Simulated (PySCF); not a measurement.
H₅OSi₂, SMILES [SiH2]O[SiH3] (connectivity only; charge and spin as stated), charge +1, multiplicity 1. Heavy atoms are numbered as in [SiH2:1][O:2][SiH3:3]. Hydrogens are named by the atom that carries them.

Geometry: B3LYP-D3(BJ)/def2-TZVP. The multiplicity is an assumed one; other spin states were not compared. The isomer is the one that the SMILES or the coordinates give; other isomers of the formula were not compared.

Computed with r2SCAN/def2-TZVPD (PySCF).

Mulliken values depend strongly on the basis, most of all with diffuse functions as here. ESP charges are fitted to the potential on shells at 1.4 to 2.0 van der Waals radii. Atomic charges (e), one atom of each kind:

| atom | Mulliken | meta-Löwdin | IAO | ESP fit |
|---|---|---|---|---|
| Si1 (SiH2) | 0.50 | 1.19 | 1.30 | 1.05 |
| O2 | 0.01 | -0.74 | -0.79 | -0.45 |
| Si3 (SiH3) | 0.22 | 0.78 | 0.89 | 0.52 |
| H on Si1 | 0.09 | -0.02 | -0.06 | -0.02 |
| H on Si3 | 0.03 | -0.06 | -0.09 | -0.02 |
